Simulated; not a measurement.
All-electron atom: Sg14+ in [Hg] 5f6 6p5 6d1 (not the ground configuration). All-electron calculation, scalar-relativistic Kohn-Sham, PBEsol, spin-polarised, spherical densities, point nucleus; open shells are filled with parallel spins first (spin-orbit coupling, left out, can overturn this in heavy ions). Program: a radial shooting solver on a logarithmic mesh with Libxc functionals.

Unscreened Slater integrals over Kohn-Sham orbitals (cm^-1). They are taken over the spin-up orbitals.

integral,value
"F0(6d,6d)",151180
"F2(6d,6d)",82739
"F4(6d,6d)",57673
"F0(6d,6p)",161630
"F2(6d,6p)",85860
"G1(6d,6p)",101130
"G3(6d,6p)",65302
"F0(6d,5f)",179940
"F2(6d,5f)",66839
"F4(6d,5f)",36639
"G1(6d,5f)",22038
"G3(6d,5f)",21779
"G5(6d,5f)",18352
"F0(6d,6s)",169440
"G2(6d,6s)",57426
"F0(6p,6p)",176130
"F2(6p,6p)",97138
"F0(6p,5f)",202600
"F2(6p,5f)",86373
"G2(6p,5f)",38843
"G4(6p,5f)",32399
"F0(6p,6s)",187740
"G1(6p,6s)",115850
"F0(5f,5f)",266920
"F2(5f,5f)",138310
"F4(5f,5f)",93261
"F6(5f,5f)",69747
"F0(5f,6s)",225440
"G3(5f,6s)",57124
"F0(6s,6s)",203800

Derived for the open shells (J is the average intra-shell exchange parameter used in DFT+U). 5f: F4/F2 = 0.674, F6/F2 = 0.504, J = (286 F2 + 195 F4 + 250 F6)/6435 = 11680 cm^-1. 6p: J = F2/5 = 19430 cm^-1. 6d: Racah B = F2/49 - 5 F4/441 = 1035 cm^-1, C = 35 F4/441 = 4577 cm^-1, C/B = 4.42, F4/F2 = 0.697, J = (F2 + F4)/14 = 10030 cm^-1.

Time and hardware: the run behind this needed 0.39 s (wall time) on one thread (processor not recorded).
